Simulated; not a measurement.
A set of 12 reactions (ligand exchange), with CCSD(T)/CBS values in kJ/mol:

```csv
reaction,ΔE
`C[B](C)[AlH2]` + CH₃OH → `CO[B](C)[AlH2]` + CH₄,-144.8
`CNB(F)[SiH2]Cl` + `CNC(C)C` → `CC(C)N(C)[SiH2]Cl` + `CNBF`,-80.1
`O[SiH](F)N[SiH2]F` + H–F → `F[SiH2]N[SiH](F)F` + H₂O,-41.7
`CO[Si@H](O)C[Si@@H](Cl)OC` + HCl → `CO[SiH](O)Cl` + `CO[SiH](C)Cl`,-95.3
`O=[C](O)[GaH2]` + `[OH][AlH2]` → `[AlH2][O][GaH2]` + `O=CO`,-90.2
`[SiH3]N([SiH3])[Si]Cl` + H–F → `F[Si]N([SiH3])[SiH3]` + HCl,-35.8
`[SnH3][SnH3]` + `C[SiH2]N` → `C[SiH2][NH][SnH3]` + `[SnH4]`,64.4
`O[SiH](F)I` + CH₃SH → `CS[SiH](O)F` + HI,23.0
`[Cl][Al]([Cl])[GeH3]` + H–F → `[F][Al]([Cl])[GeH3]` + HCl,-19.2
`CN(C)BN` + H–F → `CN(C)BF` + NH₃,-48.8
`[CH3][Al]([Cl])[BH]S` + `O[SiH3]` → `[CH3][Al]([Cl])[O][SiH3]` + `BS`,-184.2
`F/C=C/[S][AlH2]` + `NB(O)F` → `OB(F)[NH][AlH2]` + `F/C=C\S`,1.6
```

Calculated with an electronic-structure code (gas phase, PBE0-D4/def2-TZVP geometries, no zero-point term in ΔE). CCSD(T)/CBS is the MP2 limit (def2-TZVPP, def2-QZVPP) plus CCSD(T) − MP2 in def2-TZVPP, frozen cores. This one scheme is used for every species. Double bonds are as drawn, so ΔE can hold a change between cis and trans. DFT in def2-TZVPP. B3LYP here is the variant with VWN-RPA as its local correlation; programs differ in this. def2 core potentials past Kr. For Ga, Ge, I, Sn outer-core shells are correlated without core-valence functions, which leaves a few kJ/mol of doubt a bond. Scalar relativity is left out up to krypton. One conformer a species, not always the lowest.

Q: Give the mean, mean absolute and largest difference (level minus CCSD(T)/CBS, kJ/mol) for: PBE-D4, r2SCAN-D4, B3LYP-D4, ωB97X-V, B2PLYP, PBE, HF/def2-TZVPP, SCS-MP2/def2-TZVPP, CCSD/def2-TZVPP, HF/def2-QZVPP, SCS-MP2/def2-QZVPP, HF/CBS(def2), MP2/CBS(def2), CCSD/CBS(def2). (Estimate.)

A: The calculation gave: 
```csv
level,mean,mean absolute,largest
PBE-D4,5.7,6.4,19.6
r2SCAN-D4,-1.1,3.3,-6.3
B3LYP-D4,-3.2,3.2,-8.4
ωB97X-V,-2.3,2.9,-8.2
B2PLYP,-4.7,5.3,-8.6
PBE,5.1,6.8,21.4
HF/def2-TZVPP,-11.0,11.9,-25.4
SCS-MP2/def2-TZVPP,-5.4,5.4,-11.5
CCSD/def2-TZVPP,-4.0,4.4,-8.4
HF/def2-QZVPP,-12.0,13.0,-27.4
SCS-MP2/def2-QZVPP,-4.2,4.5,-11.0
HF/CBS(def2),-12.1,13.2,-27.7
MP2/CBS(def2),0.6,4.7,-10.0
CCSD/CBS(def2),-1.2,2.2,-4.1
```

The largest T1 diagnostic in the set is 0.017, for `O=[C](O)[GaH2]` (customary mark 0.02).

CCSD(T)/CBS is a level of theory with its own doubt, and the functionals carry their triple-zeta basis error, so these figures describe this set and don't rank the functionals.

Wall-clock times of runs on species here (2 to 20 atoms): PBE-D4/def2-TZVPP single point (43 runs), 0.2 to 4.4 s each on 2 to 4 threads, plus one NVIDIA H100 GPU for 4 of the runs; r2SCAN-D4/def2-TZVPP single point (43 runs), 0.45 to 9 s each on 2 to 4 threads, plus one NVIDIA H100 GPU for 4 of the runs; PBE0-D4/def2-TZVP relaxation (43 runs), 0.65 s to 3 min each on 2 to 4 threads, plus one NVIDIA H100 GPU for 6 of the runs; PBE0-D4/def2-TZVP vibrational analysis (34 runs), 0.8 s to 4.2 min each on 2 to 4 threads, plus one NVIDIA H100 GPU for one of the runs. They ran on various AMD EPYC, Arm Neoverse and Intel Xeon processors (where recorded). Some hosts and some GPUs were shared, and the program was a development build.
